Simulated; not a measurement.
Reactions of `N[SiH2]N=C(N)F`.

Program: an electronic-structure code. Geometries: PBE0-D4/def2-TZVP. ΔE: electronic, gas phase. CCSD(T)/CBS adds triple-zeta CCSD(T) − MP2 to the extrapolated MP2 energy (def2 sets, frozen cores). This one scheme is used for every species, atoms too. For atomizations the MP2-based limit and the directly extrapolated one differ by several kJ/mol either way, and by 10 to 25 for some Ge, Se and Sn compounds, so smaller differences from it don't rank the levels. Double bonds are as drawn, so ΔE can hold a change between cis and trans. Open shells (•) are unrestricted, without spin–orbit coupling. Spin–orbit coupling would lower the free atoms: a little for C, F, Si. Bonds to Ge are less sure, by a few kJ/mol each and by 10 to 20 or more in all where they break to atoms, as the def2 sets lack core-valence functions. Scalar relativity is left out up to krypton. Each species was taken in one conformer, which may not be the lowest.

**Question.** Order these by ΔE at CCSD(T)/CBS, lowest first. (Best estimate.)
A. `N[SiH2]/N=C(/N)F` → `NC1(F)N[SiH2]N1`
B. `N[SiH2]/N=C(/N)F` → C• + F• + 6 H• + 3 N• + Si•
C. `N[SiH2]/N=C(/N)F` + `[NH2][GeH2][NH2]` → `N[SiH2][NH][GeH2][NH2]` + `N=C(N)F`
D. `N[SiH2]/N=C(/N)F` + H₂ → `N/C=N/[SiH2]N` + H–F
E. `N[SiH2]/N=C(/N)F` + `NCN` → `NCN[SiH2]N` + `N=C(N)F`
F. `N[SiH2]/N=C(/N)F` → `C=N[Si](N)(N)F`
G. `N[SiH2]/N=C(/N)F` → `N=C(N)F` + `N[SiH]`

**Answer.** F (-2.65 eV), D (-0.59 eV), C (-0.12 eV), E (+0.02 eV), A (+0.74 eV), G (+2.29 eV), B (+46.03 eV).

Largest T1 diagnostic: 0.015, for `N[SiH]`.

Wall-clock times of runs on species here (2 to 14 atoms): PBE0-D4/def2-TZVP relaxation (12 runs), 0.15 to 90 s each on 2 to 4 threads, plus one NVIDIA H100 GPU for one of the runs; PBE0-D4/def2-TZVP vibrational analysis (7 runs), 0.15 to 89 s each on 2 to 4 threads. They ran on various AMD EPYC, Arm Neoverse and Intel Xeon processors (where recorded). Some hosts and some GPUs were shared, so the times are rough. The program was a development build.
